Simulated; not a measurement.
`C#C[SiH](F)OC` → `C#CF` + `CO[SiH]` at 600 K and 1 bar (silylene formation by 1,1-elimination).

Gas-phase electronic energies from the program, PBE0-D4/def2-TZVP geometries. CBS: MP2 limit from def2 TZ/QZ plus the TZ coupled-cluster correction, frozen cores. This one scheme is used for every species. One conformer a species, not always the lowest.

| species | CCSD(T)/CBS energy (Eh) | H − E (kJ/mol) | S (J/(mol·K)) |
| --- | --- | --- | --- |
| `C#C[SiH](F)OC` | -581.26380 | 261.6 | 467.1 |
| `C#CF` | -176.38388 | 82.8 | 269.3 |
| `CO[SiH]` | -404.67988 | 167.6 | 334.2 |

H − E and S are ideal-gas, rigid-rotor, harmonic terms from PBE0-D4/def2-TZVP, for one conformer and one mirror image of each species. 1 Eh = 2625.50 kJ/mol, R = 8.31446 J/(mol·K).

Question: By hand: ΔE, ΔH, ΔS and ΔG.

Answer: ΔE = (-176.38388) + (-404.67988) − (-581.26380) = 0.20004 Eh = 525.2 kJ/mol. Δ(H − E) = 82.8 + 167.6 − 261.6 = -11.2, so ΔH = 514.0 kJ/mol. ΔS = 269.3 + 334.2 − 467.1 = 136.4 J/(mol·K). ΔG = 514.0 − 600 × (136.4)/1000 = 432.2 kJ/mol.

Question: By hand: the equilibrium constant, and the temperature at which ΔG would vanish if ΔH and ΔS stayed fixed.

Answer: log₁₀ K = −ΔG/(RT ln 10) = -37.6. ΔG = 0 at ΔH/ΔS = 3768 K, far beyond where these terms or the molecules hold.

The number of gas molecules changes by +1, which sets the sign of ΔS. A doubt of 5 kJ/mol in ΔE shifts log₁₀ K by 0.4 here. Other conformers and mirror images would add mixing entropy, several J/(mol·K) or more a flexible species. These are equilibria of isolated gas molecules and say nothing of rates. Largest T1 diagnostic: 0.015 (customary marks: 0.02 for closed shells, 0.045 for open ones).

Wall times of runs on species here (4 to 11 atoms): PBE0-D4/def2-TZVP relaxation (3 runs), 7 to 39 s each; PBE0-D4/def2-TZVP vibrational analysis (3 runs), 20 s to 3.2 min each. They ran on 2 to 4 threads of AMD EPYC 7R13 or Arm Neoverse V1 (where recorded). Some hosts were shared, and the program was a development build.
